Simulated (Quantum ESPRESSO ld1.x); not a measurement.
Results of a calculation; reference values are marked as such.
Tl3+, 78 electrons, occupied as [Xe] 4f14 5d9.5 6s0.5 (fractional occupations, a model configuration).

Level of theory: scalar-relativistic Kohn-Sham, LDA (Slater exchange, Perdew-Zunger correlation), spin-polarised, spherical densities, point nucleus; open shells are filled with parallel spins first (ld1.x of Quantum ESPRESSO 7.5).

Energy parts (eV):
| part | energy |
|---|---|
| total | -550560.0 |
| kinetic | 620176.8 |
| electron-nucleus | -1371046.5 |
| Hartree | 210280.6 |
| exchange-correlation | -9970.9 |

Orbitals (lengths in bohr, moments of r in powers of bohr; r(90%) holds 90 % of the orbital's charge):
orbital  occ.  eigenvalue (eV)  r(90%)      <r^2>      <r>
1s up       1       -85603.029  0.0299  0.0003690  0.01632
1s down     1       -85603.009  0.0299  0.0003690  0.01632
2s up       1       -15268.951   0.107   0.005608  0.06877
2s down     1       -15268.898   0.107   0.005608  0.06877
2p up       3       -13140.171   0.102   0.004757  0.06236
2p down     3       -13140.125   0.102   0.004757  0.06236
3s up       1        -3668.479   0.261    0.03611   0.1777
3s down     1        -3668.446   0.261    0.03611   0.1777
3p up       3        -3055.987   0.268    0.03731   0.1794
3p down     3        -3055.952   0.268    0.03731   0.1794
3d up       5        -2420.945   0.252    0.03089   0.1625
3d down     5        -2420.901   0.252    0.03089   0.1625
4s up       1         -842.785   0.562     0.1733   0.3918
4s down     1         -842.723   0.562     0.1733   0.3918
4p up       3         -641.990   0.606     0.1984   0.4179
4p down     3         -641.926   0.606     0.1984   0.4179
4d up       5         -406.761   0.656     0.2236   0.4400
4d down     5         -406.687   0.655     0.2235   0.4400
5s up       1         -163.045    1.25     0.8584   0.8751
5s down     1         -162.747    1.25     0.8575   0.8746
4f up       7         -146.260   0.745     0.2628   0.4676
4f down     7         -146.170   0.745     0.2626   0.4674
5p up       3         -107.881    1.45      1.136    1.003
5p down     3         -107.522    1.45      1.134    1.002
5d up       5          -46.393    2.01      2.047    1.331
5d down   4.5          -45.915    2.00      2.039    1.328
6s up     0.5          -36.574    3.06      5.128    2.144
6s down     0          -35.969    3.07      5.151    2.148

The highest occupied level is 6s up at -36.574 eV. The density falls to 0.001 e/bohr^3 at r = 3.32 bohr. Spin moment in Bohr magnetons: 1. Summed over all electrons, <r^2> = 38.60 bohr^2, which gives a Langevin (diamagnetic) susceptibility term of -30.6 x 10^-6 cm^3/mol.

Run on one thread of a shared host, so times are rough (Intel(R) Xeon(R) Processor @ 2.60GHz): 0.99 s of CPU time, 1 s wall, 32 iterations on 2125 mesh points.
